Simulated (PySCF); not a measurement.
Order these species by their calculated properties.

Each SMILES stands for a single optimised conformer of the isolated species (atoms past krypton carry core potentials, spin–orbit coupling is left out). Electronic properties by PySCF.

Dipoles, sizes and rotational constants follow the conformer. The torsions of the flexible species, by atom-mapped SMILES:
- `[CH:1]#[C:2][c:3]1[n:4][se:5][n:6][c:7]1[CH:8]1[CH2:9][CH2:10]1`: N6–C7–C8–C9 -36°
- `[CH3:1][O:2][CH2:3][CH2:4][C:5](=[O:6])[OH:7]`: C1–O2–C3–C4 180°, O2–C3–C4–C5 -179°, C3–C4–C5–O6 -4°, H–O7–C5–C4 179°

The conformers of `C1CN(C2CC2)[SiH2]N1` aren't listed.

Problem. Rank by HOMO–LUMO gap, lowest first (wB97X-D/def2-SVPD at PBE0-D3(BJ)/def2-SVP geometries).
A. `[H][Zr]([H])([Cl])[Cl]`
B. `C(C(=O)O)COC`
C. `O[Si](O)(O)O`
D. `C1CN(C2CC2)[SiH2]N1`
E. `[NH2][Tc](=[O])(=[O])=[O]`
F. `C#Cc1n[se]nc1C1CC1`
G. `[AlH2][c]1ccccc1`

Solution. F (8.26 eV), E (8.88 eV), G (9.16 eV), A (9.79 eV), D (10.09 eV), B (11.42 eV), C (12.58 eV).

Problem. Rank by static isotropic polarisability, highest first (wB97X-D/def2-SVPD at PBE0-D3(BJ)/def2-SVP geometries).
A. `O[Si](O)(O)O`
B. `C1CN(C2CC2)[SiH2]N1`
C. `[H][Zr]([H])([Cl])[Cl]`
D. `C#Cc1n[se]nc1C1CC1`

Solution. D (120.5 au), B (95.5 au), C (72.9 au), A (39.2 au).

Problem. Give the two extremes of that set as polarisability volumes in Å³.

Solution. `O[Si](O)(O)O`: 5.81 Å³; `C#Cc1n[se]nc1C1CC1`: 17.86 Å³.

Problem. Rank by HOMO energy, highest first (wB97X-D/def2-SVPD at PBE0-D3(BJ)/def2-SVP geometries).
A. `COCCC(=O)O`
B. `C1CN(C2CC2)[SiH2]N1`
C. `[AlH2][C]1=CC=CC=C1`
D. `[H][Zr]([H])([Cl])[Cl]`

Solution. B (-7.96 eV), C (-9.18 eV), A (-9.57 eV), D (-10.87 eV).

Problem. Give the two extremes of that set in hartree.

Solution. `[H][Zr]([H])([Cl])[Cl]`: -0.399 Eh; `C1CN(C2CC2)[SiH2]N1`: -0.292 Eh.

Problem. Rank by vertical ionisation energy, lowest first (ΔSCF wB97X-D/def2-SVPD at PBE0-D3(BJ)/def2-SVP geometries).
A. `[NH2][Tc](=[O])(=[O])=[O]`
B. `C1CN(C2CC2)[SiH2]N1`
C. `COCCC(=O)O`
D. `[H][Zr]([H])([Cl])[Cl]`

Solution. B (7.96 eV), C (10.02 eV), A (11.03 eV), D (11.23 eV).

Problem. Give the two extremes of that set in kJ/mol.

Solution. `C1CN(C2CC2)[SiH2]N1`: 768 kJ/mol; `[H][Zr]([H])([Cl])[Cl]`: 1084 kJ/mol.

Problem. Rank by lowest singlet excitation, lowest first (TDDFT wB97X-D/def2-SVPD at PBE0-D3(BJ)/def2-SVP geometries).
A. `[H][Zr]([H])([Cl])[Cl]`
B. `[AlH2][c]1ccccc1`
C. `[NH2][Tc](=[O])(=[O])=[O]`
D. `C#CC1=N[Se]N=C1C1CC1`
E. `C(COC)C(=O)O`
F. `O[Si](O)(O)O`

Solution. C (3.73 eV), A (4.15 eV), D (4.39 eV), B (5.07 eV), E (6.00 eV), F (8.16 eV).

Problem. Rank by smallest rotational constant, highest first (PBE0-D3(BJ)/def2-SVP).
A. `[AlH2][c]1ccccc1`
B. `[H][Zr]([H])([Cl])[Cl]`
C. `C#Cc1n[se]nc1C1CC1`
D. `COCCC(=O)O`

Solution. B (1.515 GHz), A (1.178 GHz), D (1.013 GHz), C (0.517 GHz).

Note: wB97X-D ran without an empirical dispersion term, which enters the total energy and its gradient alone.

Wall-clock times: PBE0-D3(BJ)/def2-SVP geometry optimisation (4 runs, 5 to 16 atoms), 50 s to 3.4 min each; TDDFT wB97X-D/def2-SVPD (7 runs, 5 to 20 atoms), 31 s to 10 min each. They ran on one thread of various AMD EPYC, Arm Neoverse and Intel Xeon processors (where recorded). This isn't a like-for-like benchmark. Some hosts were shared with other jobs.
